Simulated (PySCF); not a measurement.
Job file and geometry (Å, from GFN2-xTB) of an NMR shielding run on `Cc1ncncc1Br`, C₅H₅BrN₂, GIAO PBE0/pcSseg-1 NMR shielding, non-relativistic, gas phase (PySCF 2.14.0, density-fitted response routines); density fitting, a coarse starting grid and PySCF grid level 2 are the driver's defaults:

```
$ OMP_NUM_THREADS=1 python probes_run.py task.json out

{"job": {"kind": "nmr", "xc": "PBE0", "basis": "pcSseg-1"}, "charge": 0, "multiplicity": 1}
C      1.941433    -0.379118    -0.001150
C      0.461334    -0.236306     0.007241
N     -0.272851    -1.337622     0.083956
C     -1.586459    -1.216002     0.093183
N     -2.267716    -0.087795     0.032771
C     -1.564648     1.029352    -0.045341
C     -0.179373     1.006521    -0.062748
Br     0.812952     2.621336    -0.175802
H      2.354648     0.047072    -0.914874
H      2.203633    -1.430573     0.063685
H      2.374967     0.160406     0.840361
H     -2.158907    -2.131472     0.155967
H     -2.123401     1.954687    -0.094977
```

**Question.** What does the program print?

**Answer.** 
```
coarse grid: 55832 points
cycle   1  E = -2876.1879998312  dE =  2.656e-01  |g| = 7.885e-01  |ddm| = 3.783e+00
cycle   2  E = -2876.1560300273  dE =  3.197e-02  |g| = 6.678e-01  |ddm| = 1.097e+00
cycle   3  E = -2876.2144998794  dE = -5.847e-02  |g| = 2.970e-01  |ddm| = 8.871e-01
cycle   4  E = -2876.2338518072  dE = -1.935e-02  |g| = 7.728e-02  |ddm| = 3.297e-01
cycle   5  E = -2876.2350812850  dE = -1.229e-03  |g| = 1.837e-02  |ddm| = 8.228e-02
cycle   6  E = -2876.2351568761  dE = -7.559e-05  |g| = 4.593e-03  |ddm| = 1.819e-02
cycle   7  E = -2876.2351611860  dE = -4.310e-06  |g| = 1.472e-03  |ddm| = 5.290e-03
final grid: 117960 points
cycle   8  E = -2876.2352000999  dE =  1.114e-06  |g| = 2.614e-03  |ddm| = 4.019e-03
cycle   9  E = -2876.2351954369  dE =  4.663e-06  |g| = 5.090e-03  |ddm| = 7.254e-03
cycle  10  E = -2876.2352017452  dE = -6.308e-06  |g| = 2.982e-04  |ddm| = 4.931e-03
cycle  11  E = -2876.2352017664  dE = -2.126e-08  |g| = 3.083e-05  |ddm| = 2.522e-04
cycle  12  E = -2876.2352017666  dE = -1.828e-10  |g| = 1.161e-05  |ddm| = 3.731e-05
converged SCF energy = -2876.2352017666

GIAO shielding tensors (ppm)
atom      isotropic    diamagn.    paramagn.     s11        s22        s33       span
  0 C      158.805     247.104     -88.299    140.280    153.264    182.871     42.591
  1 C       14.111     253.640    -239.529    -82.464    -17.697    142.493    224.957
  2 N      -69.435     332.159    -401.594   -297.280   -156.157    245.131    542.411
  3 C       24.454     252.318    -227.864    -68.883     17.598    124.646    193.529
  4 N      -65.907     332.189    -398.096   -306.755   -157.314    266.347    573.102
  5 C       22.844     246.624    -223.780    -81.451     19.798    130.184    211.635
  6 C       43.659     260.427    -216.768    -50.152     63.954    117.174    167.326
  7 Br    2117.473    3122.504   -1005.030   1703.944   1858.298   2790.179   1086.235
  8 H       28.895      28.461       0.434     23.739     29.700     33.245      9.506
  9 H       28.915      28.431       0.484     23.818     27.306     35.622     11.804
 10 H       28.898      28.472       0.426     23.731     29.730     33.234      9.502
 11 H       22.490      29.156      -6.666     17.664     24.334     25.473      7.809
 12 H       22.812      29.458      -6.646     17.576     21.030     29.831     12.254
```

Relativistic effects, spin–orbit coupling among them, are left out; they matter for Br and for the light atoms bonded to it.

Size and cost of the density-fitted run: 185 basis functions, 40 s wall time on 1 thread of an Intel Xeon Platinum 8488C, shared host; peak memory 0.74 GiB.
